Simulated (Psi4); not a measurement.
**MP2, SCS-MP2 and SOS-MP2 from spin components**

System: CH3S, charge -1, singlet, at a GFN2-xTB geometry (the methanethiolate anion in the gas phase; the basis has no diffuse functions, which anions need for accurate energies). Level: MP2/def2-SV(P) in Psi4. Sums are taken with unrounded values, so a last digit can differ.

Psi4 was given this input:
```
memory 2 GB

molecule {
-1 1
C    -0.03158867    1.10849493    0.00618882
S     0.01982142   -0.69556393   -0.00388339
H    -1.06837494    1.46368151   -0.03291479
H     0.43481506    1.50121040    0.91770101
H     0.50594923    1.51316136   -0.85978488
}

set {
  basis def2-sv(p)
}

energy('mp2')
print_variables()
```

It gave an SCF energy of -436.953238 Eh, a same-spin correlation energy of -0.064179 Eh and an opposite-spin one of -0.199702 Eh.

Question: Work out the MP2, SCS-MP2 (6/5 and 1/3) and SOS-MP2 (1.3 and 0) correlation and total energies.

Answer: MP2: -0.199702 + (-0.064179) = -0.263881 Eh, total -437.217120 Eh, as the program printed. SCS-MP2: 1.2 × (-0.199702) + (-0.064179)/3 = -0.261035 Eh, total -437.214274 Eh. SOS-MP2: 1.3 × (-0.199702) = -0.259612 Eh, total -437.212851 Eh. Opposite spins carry 76 % of the MP2 correlation; same-spin pairs are already kept apart by exchange.
